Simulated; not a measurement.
The numbers below are computed, except where a source is named.
Problem. The table gives one normalised radial function P(r) = r R(r) of Sg10+ in [Xe] 4f14 5d10 5f10 6p6 6d2 (r in bohr). Level of theory: scalar-relativistic Kohn-Sham, LDA (Slater exchange, Perdew-Wang correlation), spin-polarised, spherical densities, finite nucleus; open shells are filled with parallel spins first (spin-orbit coupling, left out, can overturn this in heavy ions); Fermi nuclear charge, rms radius 5.97 fm (estimated from 0.836 A^(1/3) + 0.57 fm) (a radial shooting solver on a logarithmic mesh with Libxc functionals).

r	P
0.001511	0.0002
0.002031	0.0004
0.002709	0.0008
0.003613	0.0017
0.004858	0.0037
0.006479	0.0077
0.008642	0.0158
0.01162	0.0324
0.0155	0.0634
0.02083	0.1212
0.02779	0.2145
0.03706	0.3501
0.04983	0.5124
0.06646	0.6190
0.08864	0.5427
0.1192	0.1528
0.159	-0.4469
0.212	-0.8526
0.285	-0.5532
0.3802	0.4117
0.5071	1.3005
0.6817	1.4043
0.9093	0.8668
1.213	0.3222
1.63	0.0640
2.175	0.0064
2.9	0.0002
3.9	0.0000

Which n and l does it have? It may be an empty orbital.

Solution. n = 5, l = 2: the number of nodes gives n - l - 1 = 2, the rise at small r (about r^(l+1), flatter next to the nucleus through relativity) gives l, and the extent must fit the shell. The curve is that of 5d down; the table hardly tells the two spins apart. 5d down: eigenvalue -369.00 eV, 2 radial nodes at r = 0.129, 0.340 bohr, <r> = 0.649 bohr, 90 % of the charge inside 0.933 bohr.

Timing: the run behind this needed 0.41 s of wall time on one thread (processor not recorded).
